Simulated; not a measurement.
Cartesian coordinates in Å:
```
C 1.3541 -0.6510 1.3524
B 0.6665 0.5690 0.6666
C -0.8654 0.6534 0.4315
Si -1.2326 -0.3521 -1.1112
S 0.2824 -0.1267 -2.6135
H 2.1849 -1.0226 0.7429
H 0.6937 -1.4853 1.6000
H 1.8226 -0.3020 2.2827
H 1.3591 1.4767 0.2921
H -1.4555 0.1606 1.2140
H -1.2470 1.6638 0.2638
H -2.5707 0.0079 -1.6496
H -1.1969 -1.8059 -0.8160
H 0.2049 1.2143 -2.6556
```

Charge 0, multiplicity 1.

**Question.** List the B3LYP/def2-TZVPP orbital energies in eV. (Estimate.)

**Answer.** Computed: Occupied: -2417.78, -1799.57, -276.30, -276.04, -215.81, -183.46, -160.37, -160.28, -160.17, -144.04, -99.39, -99.34, -99.33, -20.23, -19.50, -18.68, -14.14, -12.82, -12.07, -11.23, -11.12, -10.87, -9.93, -9.51, -8.84, -8.76, -8.52, -7.14. Lowest empty: -0.98, 0.14, 0.43, 0.51, 1.23, 1.33, 1.71, 2.00.

B3LYP here is the variant with VWN-RPA as its local correlation; programs differ in this.
